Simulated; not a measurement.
`CB(O)[SiH3]` + HCl → `OB([SiH3])Cl` + CH₄ at 700 K and 1 bar (ligand exchange at a B–C bond).

Calculated with an electronic-structure code (gas phase, PBE0-D4/def2-TZVP geometries, no zero-point term in ΔE). CCSD(T)/CBS is the MP2 limit (def2-TZVPP, def2-QZVPP) plus CCSD(T) − MP2 in def2-TZVPP, frozen cores. This one scheme is used for every species. One conformer a species, not always the lowest.

```csv
species,CCSD(T)/CBS energy (Eh),H − E (kJ/mol),S (J/(mol·K))
`CB(O)[SiH3]`,-431.35573,288.2,456.2
HCl,-460.38127,38.4,211.8
`OB([SiH3])Cl`,-851.31256,183.6,427.0
CH₄,-40.46206,145.9,224.0
```

H − E and S are ideal-gas, rigid-rotor, harmonic terms from PBE0-D4/def2-TZVP, for one conformer and one mirror image of each species. 1 Eh = 2625.50 kJ/mol, R = 8.31446 J/(mol·K).

**Question.** By hand: ΔE, ΔH, ΔS and ΔG.

**Answer.** ΔE = (-851.31256) + (-40.46206) − (-431.35573) − (-460.38127) = -0.03762 Eh = -98.8 kJ/mol. Δ(H − E) = 183.6 + 145.9 − 288.2 − 38.4 = 2.9, so ΔH = -95.9 kJ/mol. ΔS = 427.0 + 224.0 − 456.2 − 211.8 = -17.0 J/(mol·K). ΔG = -95.9 − 700 × (-17.0)/1000 = -84.0 kJ/mol.

**Question.** By hand: the equilibrium constant, and the temperature at which ΔG would vanish if ΔH and ΔS stayed fixed.

**Answer.** log₁₀ K = −ΔG/(RT ln 10) = 6.3. ΔG = 0 at ΔH/ΔS = 5641 K, far beyond where these terms or the molecules hold.

ΔH outweighs TΔS. A doubt of 5 kJ/mol in ΔE shifts log₁₀ K by 0.4 here. Other conformers and mirror images would add mixing entropy, several J/(mol·K) or more a flexible species. Modes under 60 cm⁻¹, often nearly free rotors, make the harmonic entropy too high. These are equilibria of isolated gas molecules and say nothing of rates. Largest T1 diagnostic: 0.013 (customary marks: 0.02 for closed shells, 0.045 for open ones).

Wall times of runs on species here (2 to 11 atoms): PBE0-D4/def2-TZVPP single point (4 runs), 0.2 to 3.8 s each; PBE0-D4/def2-TZVP relaxation (4 runs), 0.65 to 63 s each; MP2/def2-QZVPP single point (2 runs), 19 to 36 s each; PBE0-D4/def2-TZVP vibrational analysis (4 runs), 1.5 s to 3.1 min each. They ran on 2 threads of Arm Neoverse V2 or Intel Xeon Platinum 8259CL (where recorded). Some hosts were shared with other jobs. The program was a development build.
